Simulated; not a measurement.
Results of a calculation; reference values are marked as such.
The gallium ion Ga4+, 27 electrons, occupied as [Ne] 3s1.75 3p6 3d9 4s0.25 (fractional occupations, a model configuration). Level of theory: Dirac Kohn-Sham, BLYP, spin-unpolarised, spherical densities, finite nucleus; open shells fill j = l - 1/2 first; Fermi nuclear charge, rms radius 3.9973 fm (a radial shooting solver on a logarithmic mesh with Libxc functionals).

Unscreened Slater integrals over Kohn-Sham orbitals (cm^-1). Large and small components are both included. Empty in this configuration: 4p1/2.

integral,value
"F0(4s1/2,4s1/2)",109550
"F0(4s1/2,3d5/2)",137430
"G2(4s1/2,3d5/2)",14814
"F0(4s1/2,3d3/2)",137530
"G2(4s1/2,3d3/2)",14664
"F0(4s1/2,3p3/2)",139000
"G1(4s1/2,3p3/2)",10393
"F0(4s1/2,4p1/2)",102940
"G1(4s1/2,4p1/2)",69887
"F0(3d5/2,3d5/2)",273710
"F2(3d5/2,3d5/2)",128840
"F4(3d5/2,3d5/2)",80586
"F0(3d5/2,3d3/2)",274470
"F2(3d5/2,3d3/2)",129170
"G2(3d5/2,3d3/2)",128990
"G4(3d5/2,3d3/2)",80685
"F0(3d5/2,3p3/2)",283000
"F2(3d5/2,3p3/2)",134950
"G1(3d5/2,3p3/2)",165180
"G3(3d5/2,3p3/2)",101300
"F0(3d5/2,4p1/2)",124430
"G3(3d5/2,4p1/2)",10413
"F0(3d3/2,3d3/2)",275250
"F2(3d3/2,3d3/2)",129510
"F0(3d3/2,3p3/2)",283800
"F2(3d3/2,3p3/2)",135260
"G1(3d3/2,3p3/2)",165380
"G3(3d3/2,3p3/2)",101430
"F0(3d3/2,4p1/2)",124510
"G1(3d3/2,4p1/2)",11473
"F0(3p3/2,3p3/2)",295280
"F2(3p3/2,3p3/2)",147720
"F0(3p3/2,4p1/2)",125660
"G2(3p3/2,4p1/2)",8324.3
"F0(4p1/2,4p1/2)",97597

The calculation behind this needed 0.09 s of wall time on one thread (processor not recorded).
